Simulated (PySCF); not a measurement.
thionyl fluoride (F2OS), SMILES O=S(F)F. Heavy atoms are numbered as in [O:1]=[S:2]([F:3])[F:4].

Coordinates come from a PBE0-D3(BJ)/def2-TZVP optimisation.

The numbers are results of PySCF with PBE/def2-TZVPD, not measurements.

Mulliken values depend strongly on the basis, most of all with diffuse functions as here. ESP charges are fitted to the potential on shells at 1.4 to 2.0 van der Waals radii. Atomic charges (e), one atom of each kind:

```csv
atom,ESP fit,meta-Löwdin,IAO,Mulliken
O1,-0.24,-0.67,-0.75,-0.33
S2,0.41,1.49,1.66,0.66
F3,-0.09,-0.41,-0.45,-0.16
```
